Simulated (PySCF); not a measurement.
Highest harmonic wavenumber (cm⁻¹) of eight halogen compounds: PBE-D3(BJ) beside PBE0-D3(BJ), computed with PySCF for isolated molecules in the bases named; differences from unrounded values. The eight are the first of their class met in an unordered collection, after screening for sound electronic states; none was chosen by its value. Each level has its own optimised geometry.

```json
[
 {"molecule": "C4H6F2, SMILES C[C@@H]1CC1(F)F", "basis": "def2-SVP", "PBE0-D3(BJ)": "3265", "PBE-D3(BJ)": "3171", "difference": "-94"},
 {"molecule": "1-bromocyclobutene (C₄H₅Br), SMILES C1CC=C1Br", "basis": "def2-SVP", "PBE0-D3(BJ)": "3251", "PBE-D3(BJ)": "3159", "difference": "-91"},
 {"molecule": "trans-(1R,2R)-1-bromo-2-fluorocyclopropane (C3H4BrF), SMILES C1[C@@H](F)[C@@H]1Br", "basis": "def2-SVP", "PBE0-D3(BJ)": "3264", "PBE-D3(BJ)": "3170", "difference": "-94"},
 {"molecule": "C₄H₆F₂, SMILES [C@H]1(F)C[C@@H](F)C1", "basis": "def2-SVP", "PBE0-D3(BJ)": "3179", "PBE-D3(BJ)": "3088", "difference": "-91"},
 {"molecule": "1-bromo-2,2-dichloro-1-fluoroethene (C2BrCl2F), SMILES C(=C(Br)F)(Cl)Cl", "basis": "def2-SVP", "PBE0-D3(BJ)": "1727", "PBE-D3(BJ)": "1639", "difference": "-89"},
 {"molecule": "C4H6F2, SMILES F[C@H]1CC[C@@H]1F", "basis": "def2-SVP", "PBE0-D3(BJ)": "3180", "PBE-D3(BJ)": "3089", "difference": "-91"},
 {"molecule": "(Z)-1-chlorobut-1-ene (C4H7Cl), SMILES C(=C/CC)/Cl", "basis": "def2-SVP", "PBE0-D3(BJ)": "3240", "PBE-D3(BJ)": "3144", "difference": "-96"},
 {"molecule": "3,3-difluoro-2-methylprop-1-ene (C₄H₆F₂), SMILES C=C(C)C(F)F", "basis": "def2-SVP", "PBE0-D3(BJ)": "3284", "PBE-D3(BJ)": "3191", "difference": "-93"}
]
```

PBE-D3(BJ) lies below PBE0-D3(BJ) in 8 and above it in 0 of the eight; the mean signed difference is -92 and the largest -96 cm⁻¹.
